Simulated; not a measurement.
Results of a calculation; reference values are marked as such.
All-electron atom: U LVI in [Kr] 4d1.

Code: a radial shooting solver on a logarithmic mesh with Libxc functionals. Model: scalar-relativistic Kohn-Sham, PBEsol, spin-polarised, spherical densities, finite nucleus; open shells are filled with parallel spins first (spin-orbit coupling, left out, can overturn this in heavy ions); Fermi nuclear charge, rms radius 5.8571 fm.

Energy parts (hartree):
part                       energy
total                 -25624.1297
kinetic                30480.1874
electron-nucleus      -60469.6544
Hartree                 4707.1319
exchange-correlation    -341.7946

Orbitals (lengths in bohr, moments of r in powers of bohr; <r^-3> diverges for s and p1/2; r(max) is where P^2 peaks; r(90%) holds 90 % of the orbital's charge):
orbital  occ.  eigenvalue (hartree)       <r^4>  r(90%)  <r^-3>    r(max)
1s up       1             -4370.212   1.963e-07  0.0253       -  0.008134
1s down     1             -4370.210   1.963e-07  0.0253       -  0.008134
2s up       1             -907.6852  0.00002674  0.0895       -   0.04832
2s down     1             -907.6264  0.00002674  0.0895       -   0.04832
2p up       3             -773.6323  0.00002425  0.0872   47550   0.04126
2p down     3             -773.5813  0.00002425  0.0872   47560   0.04126
3s up       1             -308.1072   0.0008918   0.214       -    0.1359
3s down     1             -308.0725   0.0008912   0.214       -    0.1359
3p up       3             -270.5459    0.001037   0.223   11940    0.1383
3p down     3             -270.5073    0.001036   0.223   11940    0.1383
3d up       5             -238.9726   0.0007744   0.208    1334    0.1126
3d down     5             -238.9196   0.0007738   0.208    1334    0.1126
4s up       1             -145.4051     0.01284   0.414       -    0.2884
4s down     1             -145.2435     0.01284   0.414       -    0.2884
4p up       3             -131.5279     0.01571   0.436    4077    0.3024
4p down     3             -131.3688     0.01573   0.436    4075    0.3024
4d up       1             -118.9754     0.01591   0.440   450.5    0.2962
4d down     0             -118.8160     0.01593   0.440   450.5    0.2962
5s up       0             -84.18472      0.1014   0.688       -    0.5127
5s down     0             -84.10861      0.1016   0.688       -    0.5129
5p up       0             -77.78751      0.1235   0.723    1836    0.5395
5p down     0             -77.71724      0.1238   0.724    1834    0.5398

The highest occupied level is 4d up at -3237.5 eV. The electron density at the nucleus is 6.761e+06 e/bohr^3 (large components only). Summed over all electrons, <r^2> = 1.379 bohr^2, which gives a Langevin (diamagnetic) susceptibility term of -1.09 x 10^-6 cm^3/mol. Spin moment in Bohr magnetons: 1. The spin density at the nucleus is -42.22 e/bohr^3 (1s -4.43, 2s -31.76, 3s -7.23, 4s 1.20).

The calculation behind this took 0.21 s (wall time) on one thread (processor not recorded).
